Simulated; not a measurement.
Computed with an electronic-structure code on PBE0-D4/def2-TZVP structures; ΔE is electronic, products minus reactants. CBS: MP2 limit from def2 TZ/QZ plus the TZ coupled-cluster correction, frozen cores. One conformer a species, not always the lowest. Close contacts that the SMILES don't draw, and that count in the energies: O···B 1.73 Å in `BC(=O)CO`.

Reaction (ligand exchange at a B–C bond): `BC(=O)CO` + `[SiH3]N[SiH2]Cl` → `BN([SiH3])[SiH2]Cl` + `O=CCO`

```tsv
species	MP2/CBS(def2) energy (Eh)
`BC(=O)CO`	-254.13841
`[SiH3]N[SiH2]Cl`	-1096.26321
`BN([SiH3])[SiH2]Cl`	-1121.66645
`O=CCO`	-228.78070
```

(1) Work out ΔE.

Largest T1 diagnostic among the species: 0.014.

## Answers

(1) ΔE = (-1121.66645) + (-228.78070) − (-254.13841) − (-1096.26321) = -0.04553 Eh = -28.6 kcal/mol. CCSD(T)/CBS gives -28.1 kcal/mol.

From PBE to PBE0 (25 % exact exchange), in def2-TZVPP and without D4, ΔE moves by −1.0 kcal/mol. In def2-TZVPP, CCSD(T) changes the Hartree–Fock value by +4.2 kcal/mol (the triples alone add +0.4 kcal/mol) and MP2 changes it by +3.8 kcal/mol.

Wall-clock times of runs on species here (8 to 12 atoms): PBE0-D4/def2-TZVPP single point (4 runs), 1.9 to 3.9 s each; PBE0-D4/def2-TZVP vibrational analysis (4 runs), 70 s to 3.2 min each. They ran on 2 to 4 threads of Arm Neoverse V1 or Arm Neoverse V2 (where recorded). Some hosts were shared with other jobs. The program was a development build.
